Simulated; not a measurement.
All-electron atom: Bh II in [Rn] 5f13 6d5 7s2 (not the ground configuration). All-electron calculation, Dirac Kohn-Sham, LDA (Slater exchange, Perdew-Wang correlation), spin-unpolarised, spherical densities, finite nucleus; open shells fill j = l - 1/2 first; Fermi nuclear charge, rms radius 5.97 fm (estimated from 0.836 A^(1/3) + 0.57 fm). Program: a radial shooting solver on a logarithmic mesh with Libxc functionals.

Normalised radial functions P(r) = r R(r) (large component), r in bohr:

```
   r/bohr * 5f7/2 (the largest magnitude, 1.14, reaches the edge; | marks zero)
0.0007464                             *
 0.001197                             *
 0.001903                             *
 0.003027                             *
 0.004852                             *
 0.007717                             *
  0.01227                             *
  0.01968                             *
   0.0313                             *
  0.04977                             | *
   0.0798                             |     *
   0.1269                             |            *
   0.2018                             |               *
   0.3236                             |*
   0.5146      *                      |
   0.8185  *                          |
    1.312                *            |
    2.087                          *  |
    3.319                             *
    5.321                             *
    8.463                             *
```

5f7/2: eigenvalue -48.431 eV, 1 radial node at r = 0.329 bohr, <r> = 0.830 bohr, 90 % of the charge inside 1.27 bohr.

Run time: the calculation behind this needed 0.26 s on one thread (processor not recorded).
